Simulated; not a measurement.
Results of a calculation; reference values are marked as such.
All-electron atom: the radon ion Rn22+ in [Kr] 4d10 4f14 5s2 5p2.

Level of theory: Dirac Kohn-Sham, PBE, spin-unpolarised, spherical densities, finite nucleus; open shells fill j = l - 1/2 first; Fermi nuclear charge, rms radius 5.6915 fm (a radial shooting solver on a logarithmic mesh with Libxc functionals).

Energy parts (eV):
part                       energy
total                  -637457.78
kinetic                 756030.70
electron-nucleus      -1589890.48
Hartree                 207400.23
exchange-correlation    -10998.22

Orbitals (lengths in bohr, moments of r in powers of bohr; r(max) is where P^2 peaks):
orbital  occ.  eigenvalue (eV)    r(max)
1s1/2       2        -98901.40  0.009126
2s1/2       2        -18434.22   0.05365
2p1/2       2        -17768.01   0.03889
2p3/2       4        -15016.18   0.04707
3s1/2       2        -4914.945    0.1510
3p1/2       2        -4610.610    0.1402
3p3/2       4        -3987.020    0.1566
3d3/2       4        -3490.089    0.1211
3d5/2       6        -3359.284    0.1255
4s1/2       2        -1559.970    0.3372
4p1/2       2        -1425.017    0.3337
4p3/2       4        -1266.339    0.3660
4d3/2       4        -1046.849    0.3549
4d5/2       6        -1016.920    0.3644
4f5/2       6        -729.7768    0.3147
4f7/2       8        -722.3090    0.3189
5s1/2       2        -672.0425    0.6926
5p1/2       2        -618.1095    0.7110
5p3/2       0        -574.2944    0.7681
5d3/2       0        -489.1598    0.8128
5d5/2       0        -481.1219    0.8291
6s1/2       0        -379.9673     1.245

The highest occupied level is 5p1/2 at -618.11 eV. The density falls to 0.001 e/bohr^3 at r = 1.59 bohr.

The run behind this took 0.14 s on one thread (processor not recorded).
